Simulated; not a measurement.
```yaml
crystal:
  periodic: [false, false, false]
  atoms:
    - {symbol: C, position_ang: [-1.109938, 1.350917, -0.903561]}
    - {symbol: Ga, position_ang: [-0.475989, -0.181541, 0.074318]}
    - {symbol: C, position_ang: [1.332323, -0.751660, 0.534596]}
    - {symbol: Cl, position_ang: [-2.070528, -1.470935, 0.773541]}
    - {symbol: H, position_ang: [-0.452920, 2.105217, -1.328023]}
    - {symbol: H, position_ang: [-2.167951, 1.526778, -1.073599]}
    - {symbol: H, position_ang: [1.492292, -1.776287, 0.193551]}
    - {symbol: H, position_ang: [2.089891, -0.104343, 0.091779]}
    - {symbol: H, position_ang: [1.451322, -0.744346, 1.620300]}
basis:
  gaussian: {orbitals: def2-mTZVPP}
magnetization: {spin_polarized: true, initial_magnetization: 2}
hamiltonian: {xc: {name: HSE06}, dispersion: d3bjatm}
scf: {lower_state_search: off}
output: {forces: true}
```

```sh
$ dft run in.yaml --threads 4 --pin off --events-out ev --progress --plain --max-ram 10444MiB
```

How does the program answer? (An estimate is asked.)

The program gave: The input was rejected before any iteration.
```
Error: a molecule whose nuclei and cores have a total charge of 65 cannot have a net charge of 0 together with 2 unpaired electrons
```

HSE06 is defined as in plane-wave codes.
